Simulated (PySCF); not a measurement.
C₄H₄F₂O₂, SMILES FC(C1OC(O1)=C)F.

Coordinates come from a B3LYP-D3(BJ)/def2-SVP optimisation. This is a generated structure with no PubChem entry under its InChIKey; it may be hypothetical. One conformer was computed; it need not be the lowest.

Two levels are set side by side: TDA-PBE/def2-SVPD (PySCF) and TDA-B3LYP/def2-SVPD (PySCF). Vertical, same geometry. The lowest singlet is HOMO→LUMO 100 % with PBE and HOMO→LUMO 98 % with the other functional; states are paired by order. Differences are taken from unrounded values.

| quantity | TDA-PBE |
|---|---|
| lowest singlet excitation (eV) | 5.07 |
| lowest triplet excitation (TDA) (eV) | 4.65 |
| first bright state (f over 0.05) (eV) | 7.24 |
| its oscillator strength | 0.50 |

### Question
These are the TDA-PBE values. What does TDA-B3LYP give? (An estimate is asked for; the answer gives what the named calculation found.)

### Answer

```tsv
quantity	TDA-B3LYP	TDA-PBE minus TDA-B3LYP
lowest singlet excitation (eV)	5.78	-0.71
lowest triplet excitation (TDA) (eV)	4.63	0.02
first bright state (f over 0.05) (eV)	7.53	-0.28
its oscillator strength	0.58	-0.08
```

Functionals without exact exchange tend to place singlet excitations lower, as here. Differences between two approximate levels are no errors against the true value.

Rough cost on one machine, each run with all the roots and properties that it gave: TDA-B3LYP against TDA-PBE about 2 times.
